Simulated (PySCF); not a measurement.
Molecule: `[C@H]1(C#C)COCC1(F)F`, C6H6F2O.

Bonds (- single, = double, # triple, : aromatic): C1#C2, C2-C3, C3-C4, C4-O5, O5-C6, C6-C7, C7-F8, C7-F9, C7-C3. C1 carries H10; C3 carries H11; C4 carries H12, H13; C6 carries H14, H15. Stereochemistry as in C#C[C@H]1COCC1(F)F. H13, H14 are cis to C2 on the ring; H12, H15 are trans to C2 on the ring.

Frames of a GFN2-xTB Langevin trajectory at 300 K; GIAO PBE0/pcSseg-1 shieldings in PySCF 2.14.0 with density-fitted response routines, gas phase, non-relativistic; equivalent atoms averaged within each frame.

Referencing at the same level of theory: TMS for 13C (186.93 ppm), 1H (31.72 ppm); 17O (336.08 ppm) against H2O; 19F (170.95 ppm) vs CFCl3. The references are static minima.

Q: How do the shifts (ppm) fluctuate along the trajectory?

A: 
```
         time (fs)     C7    C4    C2    C6    C1    C3    O5      F9      F8   H12
               250  137.6  87.7  83.3  82.1  81.9  43.1  78.3  -104.7  -130.1  5.15
               425  138.9  66.9  83.9  72.3  83.1  39.6  43.0   -80.8  -116.0  4.38
               625  142.7  86.0  84.3  84.8  85.0  41.0  78.9   -99.4   -87.8  5.22
               800  131.4  82.0  81.7  73.5  86.3  45.0  47.9  -108.8  -138.7  5.01
              1000  141.7  69.4  86.5  76.6  87.0  46.8  48.3  -104.8  -115.3  4.07
    mean of frames  138.5  78.4  83.9  77.9  84.7  43.1  59.3   -99.7  -117.6  4.77
standard deviation    4.5   9.6   1.7   5.4   2.2   2.9  17.8    11.1    19.4  0.51
```

5 frames give an uncertainty of the mean of about the standard deviation over 2.2 at best, since frames this close in time may not be independent; classical motion lacks zero-point vibration, and the reference would need the same averaging.

Time and hardware: 5 timed runs behind this (PBE0/pcSseg-1 NMR shielding; inputs of 15 atoms) took 19 to 20 s of wall time each (median 20 s), on one thread of Arm Neoverse V2. The hosts were shared, so the times are rough.
